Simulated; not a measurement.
C5HF8InO2, SMILES `FC(F)(F)C1=CC(C(F)(F)F)=[O+][In-]([F])([F])[O]1`, charge 0, multiplicity 1.

Give a relaxed structure at PBE0-D4/def2-TZVP (the Gaussian-basis code of the program). (Estimate.)

Computed: 
Z-matrix (Å, degrees):
```
C
F 1 1.328
F 1 1.330 2 108.3
F 1 1.329 2 108.7 3 -117.5
C 1 1.541 2 109.6 3 122.8
C 5 1.390 1 118.7 2 -120.5
O 5 1.258 1 112.5 2 59.5
C 6 1.390 5 123.6 1 -180.0
H 6 1.078 5 118.2 1 0.0
In 7 2.109 5 125.6 1 -180.0
O 8 1.258 6 128.8 5 -0.0
C 8 1.541 6 118.7 5 180.0
F 10 1.924 7 109.5 5 109.7
F 10 1.924 7 109.5 5 -109.8
F 12 1.328 8 109.6 6 120.5
F 12 1.330 8 112.3 6 0.0
F 12 1.329 8 109.6 6 -120.4
```
Point group C2v.
This is one stationary point; other conformers may exist.

Wall-clock time of a run on this molecule (17 atoms): PBE0-D4/def2-TZVP relaxation, 37 s. It ran on one NVIDIA H100 GPU, with 11 threads of AMD EPYC 7R13. The host was shared, so the time is rough. The program was a development build.
